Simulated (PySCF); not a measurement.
**Electric field gradients and quadrupole coupling constants**

Compound: C4H8F2OSi.
Structure used (GFN2-xTB), in Å, numbered top down from 1:
```xyz
16
C4H8F2OSi angstrom
C      1.9031   -0.2721    0.0966
C      0.7357   -0.6370    1.0022
F      0.9451   -0.0723    2.2609
Si    -0.9865   -0.0123    0.3906
C     -0.8964    1.9107    0.3141
O     -0.9494    2.5318   -0.7169
C     -1.2833   -0.6157   -1.4041
F     -1.0581   -1.9762   -1.5007
H      1.9364    0.8010   -0.0806
H      1.7966   -0.7879   -0.8534
H      2.8413   -0.5747    0.5576
H      0.7283   -1.7190    1.1788
H     -2.0272   -0.4322    1.3310
H     -0.7698    2.4534    1.2723
H     -2.3110   -0.4492   -1.7345
H     -0.6125   -0.1395   -2.1251
```

Field gradients from the PBE0/pcSseg-1 density (PySCF, non-relativistic), principal values in atomic units, ordered |Vxx| ≤ |Vyy| ≤ |Vzz|:

```csv
atom,Vxx,Vyy,Vzz
O6,0.3717,1.8561,-2.2278
```

Question: Find the asymmetry η = (Vxx − Vyy)/Vzz and the couplings χ = eQV/h (234.96 MHz × Q in barn × V in au), with Q(17O) = −0.0256 b.

Answer: 
```csv
atom,environment,nucleus,η,χzz (MHz),χxx (MHz),χyy (MHz)
O6,carbonyl oxygen,17O,0.67,13.40,-2.24,-11.16
```

The tensor is traceless: Vxx + Vyy + Vzz = 0.

Question: What is Vzz at O6 in SI units (1 au = 9.71736 × 10²¹ V/m²)?

Answer: -2.2278 au = -21.648 × 10²¹ V/m².

Question: What couplings would deuterons (Q(2H) = 0.00286 b) have in place of the hydrogens, at this geometry?

Answer: 
| atom | bonded to | bond length (Å) | Vzz (au) | η | χzz (kHz) |
| --- | --- | --- | --- | --- | --- |
| H9 | C1 | 1.088 | 0.3106 | 0.04 | 209 |
| H10 | C1 | 1.086 | 0.3146 | 0.03 | 211 |
| H11 | C1 | 1.088 | 0.3120 | 0.02 | 210 |
| H12 | C2 | 1.096 | 0.2876 | 0.08 | 193 |
| H13 | Si4 | 1.464 | 0.1601 | 0.01 | 108 |
| H14 | C5 | 1.108 | 0.2685 | 0.01 | 180 |
| H15 | C7 | 1.092 | 0.2985 | 0.09 | 201 |
| H16 | C7 | 1.094 | 0.2941 | 0.09 | 198 |

Geometry: GFN2-xTB, one conformer, isolated molecule. GFN2-xTB bond lengths can be off by several hundredths of an ångström, more for odd bonds, and the gradients follow them. A larger basis could move these couplings by a tenth or more.

Cost: the PBE0/pcSseg-1 NMR shielding run behind this (16 atoms in its input) took 56 s on one thread of Arm Neoverse N1, with a peak memory of 0.83 GiB. The host was shared with other jobs, which can slow a run.
